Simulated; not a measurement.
Species: neutral ruthenium. Configuration: [Kr] 4d7 5s1.

Method: scalar-relativistic Kohn-Sham, exchange-only r2SCAN, spin-polarised, spherical densities, finite nucleus; open shells are filled with parallel spins first (spin-orbit coupling, left out, can overturn this in heavy ions); meta-GGA in the generalised Kohn-Sham scheme; Fermi nuclear charge, rms radius 4.4809 fm; computed with a radial shooting solver on a logarithmic mesh with Libxc functionals.

Energy parts (eV):
| part | energy |
|---|---|
| total | -123243.992 |
| kinetic | 127503.910 |
| electron-nucleus | -297414.110 |
| Hartree | 50248.332 |
| exchange | -3582.124 |

Orbitals (lengths in bohr, moments of r in powers of bohr; r(90%) holds 90 % of the orbital's charge):
| orbital | occ. | eigenvalue (eV) | r(90%) | <1/r> |
|---|---|---|---|---|
| 1s down | 1 | -21983.38 | 0.0599 | 45.87 |
| 1s up | 1 | -21983.37 | 0.0599 | 45.87 |
| 2s up | 1 | -3173.607 | 0.225 | 10.38 |
| 2s down | 1 | -3173.033 | 0.225 | 10.39 |
| 2p up | 3 | -2839.310 | 0.207 | 10.06 |
| 2p down | 3 | -2838.891 | 0.207 | 10.06 |
| 3s up | 1 | -564.0591 | 0.592 | 3.608 |
| 3s down | 1 | -563.8707 | 0.592 | 3.607 |
| 3p up | 3 | -453.0520 | 0.606 | 3.429 |
| 3p down | 3 | -452.8021 | 0.606 | 3.428 |
| 3d up | 5 | -274.9983 | 0.611 | 3.193 |
| 3d down | 5 | -274.5210 | 0.610 | 3.193 |
| 4s up | 1 | -79.1259 | 1.49 | 1.328 |
| 4s down | 1 | -76.3681 | 1.49 | 1.337 |
| 4p up | 3 | -48.3453 | 1.68 | 1.184 |
| 4p down | 3 | -45.3373 | 1.67 | 1.194 |
| 4d up | 5 | -5.5516 | 2.78 | 0.8123 |
| 5s up | 1 | -4.4053 | 5.05 | 0.3821 |
| 4d down | 2 | -2.2434 | 2.93 | 0.8033 |
| 5s down | 0 | -1.7277 | 6.31 | 0.3271 |

The highest occupied level is 4d down at -2.243 eV. Summed over all electrons, <r^2> = 53.34 bohr^2, which gives a Langevin (diamagnetic) susceptibility term of -42.2 x 10^-6 cm^3/mol. For comparison, the ionisation energy in NIST's Atomic Spectra Database is 7.361 eV (measured). In exact Kohn-Sham theory the highest level is minus the ionisation energy, but local and semilocal functionals leave it too shallow, through self-interaction and a potential that decays too fast; potentials with the right tail come closer.

Run time: the run behind this needed 0.24 s (wall time) on one thread (processor not recorded).
